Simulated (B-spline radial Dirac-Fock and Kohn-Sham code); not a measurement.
Form factor and incoherent scattering function of Lr²⁰⁺

System: Lr²⁰⁺, configuration [Xe] 4f14 5d10 5f3 6s2.

The run's input, task.json:

```json
{"items": [{
  "Z": 103,
  "q": 20,
  "cfg": [[1, 0, 2], [2, 0, 2], [2, 1, 6], [3, 0, 2], [3, 1, 6], [3, 2, 10], [4, 0, 2], [4, 1, 6], [4, 2, 10], [4, 3, 14], [5, 0, 2], [5, 1, 6], [5, 2, 10], [5, 3, 3], [6, 0, 2]],
  "A": 266,
  "rrms": 5.9465,
  "do": ["scatter"],
  "s": [0.0, 0.05, 0.1, 0.15, 0.2, 0.25, 0.3, 0.35, 0.4, 0.45, 0.5, 0.6, 0.7, 0.8, 0.9, 1.0, 1.1, 1.2, 1.4, 1.6, 1.8, 2.0, 2.5, 3.0, 3.5, 4.0, 5.0, 6.0],
  "pz": [0, 0.1, 0.14, 0.19, 0.26, 0.36, 0.5, 0.68, 0.94, 1.3, 1.8, 2.5, 3.4, 4.7, 6.4, 8.8, 12.0, 17.0, 23.0, 32.0, 44.0],
  "hv_scatter": [1000, 5000, 8047.8, 10000, 30000, 200000, 500000, 1000000]
}]}
```

Launch: `python xray_run.py task.json out`

Model: configuration-average Dirac-Fock orbitals. Program: a B-spline atomic structure program. f₀ is the Fourier transform of the spherical electron density, S the Waller-Hartree incoherent function, and s = sin θ/λ.

```
s (Å⁻¹)      f₀       S
      0  83.000   0.000
   0.05  82.718   0.263
    0.1  81.886   1.022
   0.15  80.538   2.197
    0.2  78.732   3.675
   0.25  76.540   5.338
    0.3  74.043   7.083
   0.35  71.327   8.839
    0.4  68.476  10.564
   0.45  65.567  12.247
    0.5  62.668  13.890
    0.6  57.102  17.084
    0.7  52.065  20.175
    0.8  47.664  23.137
    0.9  43.880  25.945
      1  40.632  28.605
    1.1  37.813  31.128
    1.2  35.327  33.510
    1.4  31.044  37.787
    1.6  27.382  41.372
    1.8  24.194  44.399
      2  21.462  47.058
    2.5  16.610  52.808
      3  13.931  57.713
    3.5  12.224  61.762
      4  10.753  64.919
      5   8.081  69.285
      6   6.234  72.242
```

f₀ starts at the number of electrons, 83, and has fallen to half at s ≈ 0.97 Å⁻¹. The sum of ⟨r²⟩ over the electrons is 15.34 bohr².

Values without a named source are computed, but for edge energies of neutral atoms, which are taken from tables.
